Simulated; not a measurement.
Consider the formal exchange of groups at a C–Zn bond: `[F][Zn][CH2]Cl` + `[AlH2][Cl]` → `Cl[CH2][AlH][Cl]` + `[F][ZnH]`.

Isolated molecules relaxed with PBE0-D4/def2-TZVP; ΔE leaves out vibrations. CBS: MP2 limit from def2 TZ/QZ plus the TZ coupled-cluster correction, frozen cores. This one scheme is used for every species. DFT in def2-TZVPP. Scalar relativity is left out up to krypton. Each species was taken in one conformer, which may not be the lowest. Close contacts that the SMILES don't draw, and that count in the energies: Al···Cl 2.46 Å in `Cl[CH2][AlH][Cl]`.

```
             level  ΔE (kJ/mol)  difference from CCSD(T)/CBS
            PBE-D4        -37.6                         -5.3
         revPBE-D4        -37.5                         -5.2
        r2SCAN0-D4        -42.1                         -9.8
           ωB97M-V        -39.8                         -7.5
         CAM-B3LYP        -31.6                          0.7
           LC-ωPBE        -32.8                         -0.5
    MP2/def2-TZVPP        -33.7                         -1.4
     HF/def2-QZVPP        -27.5                          4.8
SCS-MP2/def2-QZVPP        -29.5                          2.8
    CCSD/CBS(def2)        -30.2                          2.1
       CCSD(T)/CBS        -32.3                            0
```

Largest T1 diagnostic among the species: 0.018.

In def2-TZVPP, CCSD(T) changes the Hartree–Fock value by −6.9 kJ/mol (the triples alone add −2.1 kJ/mol) and MP2 changes it by −4.9 kJ/mol. From BLYP to BHLYP (50 % exact exchange), in def2-TZVPP and without D4, ΔE moves by −3.2 kJ/mol. Leaving LDA and LC-ωPBE aside and taking each functional with its dispersion term where it has one, the values, not all of them listed here, spread over 10.8 kJ/mol, from r2SCAN-D4 to B2PLYP. LDA lies −6.5 kJ/mol from PBE without D4.

CCSD(T)/CBS has its own doubt, a few kJ/mol, so smaller differences from it don't rank the levels.

Wall-clock times of runs on species here (3 to 7 atoms): revPBE-D4/def2-TZVPP single point (4 runs), 0.4 to 2.4 s each on 2 to 4 threads; LC-wPBE/def2-TZVPP single point (4 runs), 0.55 to 3.2 s each on 2 to 4 threads; r2SCAN0-D4/def2-TZVPP single point (4 runs), 1.1 to 6.5 s each on 2 to 4 threads; CCSD(T)/def2-QZVPP single point, 4.3 s on 4 threads; MP2/def2-QZVPP single point, 20 s on 2 threads; PBE0-D4/def2-TZVP vibrational analysis (4 runs), 2.9 s to 1.9 min each on 2 to 4 threads. They ran on AMD EPYC 7R13 or Arm Neoverse V1. The hosts were shared, so the times are rough. The program was a development build.
